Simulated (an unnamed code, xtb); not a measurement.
## Isomers of C5H4BClO in order of energy

9 gas-phase structures of C5H4BClO, from a drawn sample of its isomers (lower ones may exist). Each was relaxed with GFN2-xTB; where two conformers were screened, the lower at r2SCAN-D4/def2-SVP is listed:

A. `O=CC1=CC=CB1Cl`, a singlet
B. `O=CC1=C(Cl)BC=C1`, a singlet
C. `O=CC1=C(Cl)C=CB1`, a singlet
D. `O=CC1=CC=C(Cl)B1`, a singlet
E. `O=CC1=CB(Cl)C=C1`, a singlet
F. `O=CB1C=CC(Cl)=C1`, a singlet
G. `O=CC1=CBC(Cl)=C1`, a singlet
H. `O=CC1=CC(Cl)=CB1`, a singlet
I. `O=CC1=CBC=C1Cl`, a singlet

Q: Which do you expect lowest at r2SCAN-D4/def2-SVP, and how would the others follow?

A: Calculated order at r2SCAN-D4/def2-SVP: E (0.0), A (0.6), C (35.6), H (36.1), D (38.6), B (38.8), I (39.3), G (40.6), F (43.0) kcal/mol. Less than 1 kcal/mol parts E and A; C and H; D and B; B and I, so the order within those pairs means little.

Energies above the lowest of each column, in kcal/mol; the last columns are at B3LYP/def2-SVP geometries and were run for some of them only (a dash: not run or not comparable):

```
structure  GFN2-xTB  HF/STO-3G  r2SCAN-D4/def2-SVP  B3LYP/def2-SVP  CCSD(T)/def2-SVP
        E       0.9        0.0                 0.0             0.0               0.0
        A       0.0        1.0                 0.6             0.5               1.1
        C      18.3       34.0                35.6               –                 –
        H      19.4       33.1                36.1               –                 –
        D      20.7       34.6                38.6               –                 –
        B      20.8       34.4                38.8               –                 –
        I      20.9       35.9                39.3               –                 –
        G      22.7       33.0                40.6               –                 –
        F      33.1       39.6                43.0               –                 –
```

CCSD(T)/def2-SVP puts E lowest of those it was run on; GFN2-xTB picks A. Flexible structures stand in one conformer each, not always the lowest. Frequencies (GFN2-xTB) were run for A, E alone.

Over these structures GFN2-xTB departs from r2SCAN-D4/def2-SVP by 6.5 kcal/mol on average once a common shift is removed. The r2SCAN-D4/def2-SVP energy: about 9.7 s on a shared host. (unnamed code, xtb 6.7.1.)

Hardware for the timed runs behind this: 2 threads of Intel Xeon at 2.5 GHz (Skylake/Cascade Lake). The machines were shared with other jobs. The unnamed code was a development build.
